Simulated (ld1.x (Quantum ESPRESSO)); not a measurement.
**Scattering properties, RRKJ potential for Ti (Z = 22)**

- Element: Ti
- Generator: ld1.x (Quantum ESPRESSO) 7.5
- Type: norm-conserving RRKJ (Kleinman–Bylander form)
- Functional: PBE
- Relativity: scalar-relativistic
- Frozen core: [Ne]
- Valence charge: 12
- Reference configuration: 3s2 3p6 3d2 4s2 4p0
- Partial waves: 3p (bound): rc 1.45 bohr; 3d (bound): rc 2.35 bohr; 3s (bound): rc 0.95 bohr
- Local potential: the s channel
- Core correction: a·sin(br)/r model core, default radius (core density twice the valence density)
- rho0: 0.001

Occupied shells without a wave of their own: 4s. They enter only through the test configuration that unscreens the potential, and ld1.x also counts them in the model core charge.

The phase is arctan(r·u′/u) with u = r·R(r), unwrapped; energies in Ry, scanned from -7 to 5 Ry. A pole is an energy at which the radial function vanishes at the test radius. The pseudo phase is shifted by a multiple of π to meet the all-electron one at the reference energy, and phase errors are pseudo minus all-electron; the curves can meet again beyond the range given. Levels narrower than the energy grid can be missing from the lists of poles.

For each channel, where are the poles, and over which energies does the pseudopotential scatter like the atom?

| channel | radius (bohr) | reference energy (Ry) | poles, all-electron | poles, pseudo | unbroken range about the reference energy with phases within 0.05 rad | phase error 1 Ry above the reference energy (rad) |
| --- | --- | --- | --- | --- | --- | --- |
| s | 2.56 | -4.60 | -4.57, 2.62 | -4.57, 2.56 | the whole range | -0.000 |
| p | 2.56 | -2.86 | -2.78, 3.56 | -2.78, 3.52 | the whole range | -0.000 |
| d | 2.56 | -0.31 | -0.00, 4.92 | 0.01 | below 1.0 | +0.029 |

ld1.x takes every shell without a wave as core, so the model core holds the 4s electrons as well and exchange and correlation see them twice. This cancels in the reference configuration, but the file is broken for other ones, and its errors say nothing about a proper core correction.

Phases in the s channel:

| E (Ry) | all-electron | pseudo |
| --- | --- | --- |
| -7.00 | 1.409 | 1.409 |
| -6.74 | 1.405 | 1.405 |
| -6.48 | 1.401 | 1.401 |
| -6.22 | 1.396 | 1.396 |
| -5.96 | 1.390 | 1.390 |
| -5.70 | 1.383 | 1.383 |
| -5.44 | 1.375 | 1.375 |
| -5.18 | 1.362 | 1.362 |
| -4.92 | 1.336 | 1.336 |
| -4.66 | 0.952 | 0.950 |
| -4.40 | -1.723 | -1.723 |
| -4.14 | -1.759 | -1.759 |
| -3.88 | -1.776 | -1.776 |
| -3.62 | -1.790 | -1.790 |
| -3.36 | -1.804 | -1.804 |
| -3.10 | -1.818 | -1.818 |
| -2.84 | -1.834 | -1.834 |
| -2.58 | -1.852 | -1.853 |
| -2.32 | -1.874 | -1.874 |
| -2.06 | -1.901 | -1.901 |
| -1.80 | -1.934 | -1.934 |
| -1.54 | -1.977 | -1.978 |
| -1.28 | -2.034 | -2.036 |
| -1.02 | -2.117 | -2.119 |
| -0.76 | -2.243 | -2.247 |
| -0.50 | -2.450 | -2.459 |
| -0.24 | -2.807 | -2.826 |
| 0.02 | -3.340 | -3.367 |
| 0.28 | -3.839 | -3.862 |
| 0.54 | -4.153 | -4.168 |
| 0.80 | -4.336 | -4.347 |
| 1.06 | -4.449 | -4.458 |
| 1.32 | -4.526 | -4.533 |
| 1.58 | -4.582 | -4.588 |
| 1.84 | -4.625 | -4.630 |
| 2.10 | -4.659 | -4.664 |
| 2.36 | -4.688 | -4.693 |
| 2.62 | -4.712 | -4.718 |
| 2.88 | -4.735 | -4.741 |
| 3.14 | -4.756 | -4.762 |
| 3.40 | -4.776 | -4.783 |
| 3.66 | -4.796 | -4.804 |
| 3.92 | -4.817 | -4.826 |
| 4.18 | -4.838 | -4.849 |
| 4.44 | -4.862 | -4.876 |
| 4.70 | -4.890 | -4.906 |
| 4.96 | -4.922 | -4.944 |

The run behind this took 4.5 s on one thread (processor not recorded).
